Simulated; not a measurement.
## Nudged elastic band run: H2C18S

The input (input.yaml):

```yaml
crystal:
  lattice:
    - [7.398, 0.0, 0.0]
    - [-3.699, 6.406856, 0.0]
    - [0.0, 0.0, 13.0]
  atoms:
    - { symbol: C, position: [0.00210809, 0.01505412, 0.06658704] }
    - { symbol: C, position: [0.22169688, 0.12486832, 0.06632635] }
    - { symbol: C, position: [-0.0002626, 0.34667636, 0.06639601] }
    - { symbol: C, position: [0.22387229, 0.45867081, 0.06640082] }
    - { symbol: C, position: [0.00037396, 0.68226396, 0.06611471] }
    - { symbol: C, position: [0.22323615, 0.79376762, 0.0655729] }
    - { symbol: C, position: [0.33315676, 0.01337536, 0.06568905] }
    - { symbol: C, position: [0.55742702, 0.12555298, 0.0659679] }
    - { symbol: C, position: [0.33378084, 0.34908086, 0.0664659] }
    - { symbol: C, position: [0.55674141, 0.46052313, 0.06645698] }
    - { symbol: C, position: [0.3353561, 0.68163385, 0.06613527] }
    - { symbol: C, position: [0.55507972, 0.79152826, 0.06654482] }
    - { symbol: C, position: [0.66719059, 0.01583753, 0.06628334] }
    - { symbol: C, position: [0.89002162, 0.12718427, 0.06653277] }
    - { symbol: C, position: [0.66883014, 0.34839498, 0.066273] }
    - { symbol: C, position: [0.88831016, 0.45809775, 0.06629781] }
    - { symbol: C, position: [0.66654298, 0.68003521, 0.06665563] }
    - { symbol: C, position: [0.89067735, 0.79209778, 0.06651289] }
    - { symbol: S, position: [0.37340193, -0.09285933, 0.33231065] }
    - { symbol: H, position: [0.272108, -0.03320732, 0.26563894] }
    - { symbol: H, position: [0.4281314, -0.17803898, 0.25422222] }
basis:
  ecutwfc: 420.0
kpoints:
  mp_grid: { grid: [2, 2, 1] }
hamiltonian:
  xc: lda
scf:
  occupations: { method: gaussian, width: 0.02 }
  lower_state_search: "off"
neb:
  images: 5
  f_tol: 0.03
  initial_path: idpp
  max_iterations: 48
  final_atoms:
    - { symbol: C, position: [0.00052392, 0.01583753, 0.06628334] }
    - { symbol: C, position: [0.22335495, 0.12718427, 0.06653277] }
    - { symbol: C, position: [0.00216347, 0.34839498, 0.066273] }
    - { symbol: C, position: [0.22164349, 0.45809775, 0.06629781] }
    - { symbol: C, position: [-0.00012369, 0.68003521, 0.06665563] }
    - { symbol: C, position: [0.22401068, 0.79209778, 0.06651289] }
    - { symbol: C, position: [0.33544142, 0.01505412, 0.06658704] }
    - { symbol: C, position: [0.55503021, 0.12486832, 0.06632635] }
    - { symbol: C, position: [0.33307073, 0.34667636, 0.06639601] }
    - { symbol: C, position: [0.55720562, 0.45867081, 0.06640082] }
    - { symbol: C, position: [0.33370729, 0.68226396, 0.06611471] }
    - { symbol: C, position: [0.55656948, 0.79376762, 0.0655729] }
    - { symbol: C, position: [0.66649009, 0.01337536, 0.06568905] }
    - { symbol: C, position: [0.89076035, 0.12555298, 0.0659679] }
    - { symbol: C, position: [0.66711417, 0.34908086, 0.0664659] }
    - { symbol: C, position: [0.89007474, 0.46052313, 0.06645698] }
    - { symbol: C, position: [0.66868943, 0.68163385, 0.06613527] }
    - { symbol: C, position: [0.88841305, 0.79152826, 0.06654482] }
    - { symbol: S, position: [0.70673526, -0.09285933, 0.33231065] }
    - { symbol: H, position: [0.60544133, -0.03320732, 0.26563894] }
    - { symbol: H, position: [0.76146473, -0.17803898, 0.25422222] }
  order_check: true
```

Launched with:

```bash
$ dft run input.yaml --threads 1 --pin off --max-ram 3072MiB --backend cpu --events-out ev --progress --plain --runs-dir out
```

Output, in part (warnings, iteration lines):

```
NEB end point (image 0): max|allowed force component| = 2.165e-2 eV/Å (the criterion of neb.relax_end_points is 1.000e-2)
NEB end point (image 6): max|allowed force component| = 2.164e-2 eV/Å (the criterion of neb.relax_end_points is 1.000e-2)
NEB iter   1: max|band force component| = 1.620e0 eV/Å  barrier→ = 0.1904 eV  barrier← = 0.1904 eV  Δτ_max = 0.2000 Å  (65 SCF iters)
NEB iter   2: max|band force component| = 6.181e-1 eV/Å  barrier→ = 0.0267 eV  barrier← = 0.0267 eV  Δτ_max = 0.1476 Å  (48 SCF iters)
NEB iter   3: max|band force component| = 1.567e-1 eV/Å  barrier→ = 0.0062 eV  barrier← = 0.0062 eV  CI = image 3  Δτ_max = 0.0782 Å  (38 SCF iters)
NEB iter   4: max|band force component| = 5.739e-2 eV/Å  barrier→ = 0.0037 eV  barrier← = 0.0037 eV  CI = image 3  Δτ_max = 0.0980 Å  (35 SCF iters)
NEB iter   5: max|band force component| = 1.137e-1 eV/Å  barrier→ = 0.0026 eV  barrier← = 0.0026 eV  CI = image 4  Δτ_max = 0.0490 Å  (35 SCF iters)
NEB iter   6: max|band force component| = 2.417e-2 eV/Å  barrier→ = 0.0022 eV  barrier← = 0.0022 eV  CI = image 4  CI's point: of a kind that is not told: the force calls were inconclusive, a negative curvature could not be distinguished from the path's own, the only one lies far off the path, or fixed occupations may fill a level only in part  Δτ_max = 0.0000 Å  (387 SCF iters)
```

It converged. The top lies less than 8 meV above the higher end, about what the thresholds resolve: the motion is nearly free. By the program's own check the climbing image is of a kind that is not told: the force calls were inconclusive, a negative curvature could not be distinguished from the path's own, the only one lies far off the path, or fixed occupations may fill a level only in part (lowest curvatures found: -0.89 and -0.00 eV/Å²). Limits of this set-up: slab without dipole correction, no dispersion correction for a molecule that may bind weakly.

Final band:

```csv
image,path coordinate (Å),energy (eV)
0,0.00,0.000
1,0.67,0.000
2,1.34,0.001
3,2.01,0.001
4,2.68,0.002
5,3.35,0.002
6,4.02,0.000
```

Time of the run: 9 min on 1 thread of Arm Neoverse V2 (shared host), peak memory 1 GiB.
